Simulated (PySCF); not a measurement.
NICS in isomers of C4H7N3S.

Probes without a nucleus sit at each ring's centroid and 1 Å off its mean plane on both sides; NICS is minus the shielding there, NICSzz its component along the normal. Level: GIAO PBE0/pcSseg-1 (PySCF, non-relativistic, gas phase) on the PBE0-D3(BJ)/def2-SVP geometries, one conformer each. Atom numbers follow the mapped SMILES.

Task: Order these rings by mean NICS(1)zz, lowest (most negative) first (ppm).
A. ring C4–C5–N6–N7–S8 in `[CH3:1][N:2]([CH3:3])[c:4]1[cH:5][n:6][n:7][s:8]1`
B. ring C3–C4–N5–N6–N8 in `[CH3:1][S:2][c:3]1[cH:4][n:5][n:6]([CH3:7])[n:8]1`
C. ring C3–N4–N5–C6–N7 in `[CH3:1][S:2][c:3]1[n:4][n:5][cH:6][n:7]1[CH3:8]`

Result: B (-30.5), C (-27.8), A (-23.7).

```csv
SMILES,ring,NICS(0),NICS(1),NICS(1)zz,HOMA,rms pucker (Å),ring atoms with four or more neighbours
CSc1cnn(C)n1,5-membered ring with 3 N; formal bonds all aromatic,-12.4,-12.6,-30.5,0.96,0.00,0
CSc1nncn1C,5-membered ring with 3 N; formal bonds all aromatic,-11.0,-10.8,-27.8,0.86,0.00,0
CN(C)c1cnns1,5-membered ring with 2 N and S; formal bonds all aromatic,-10.5,-10.8,-23.7,–,0.01,0
```

NICS(0) gives the same order. The isotropic NICS(1) ties some rings at the printed digit and otherwise keeps the order. HOMA uses Krygowski's 1993 parameters; it is left out where a ring has a four-coordinate atom, a triple bond, no multiple bond or a kind of bond without parameters. NICS(1) and NICS(1)zz are means over the two faces.

Time and hardware: 3 timed runs behind this (PBE0/pcSseg-1 NMR shielding; inputs of 15 atoms) needed 18 to 43 s of wall time each, on one thread of various AMD EPYC, Arm Neoverse and Intel Xeon processors. The hosts were shared, so the times are rough.
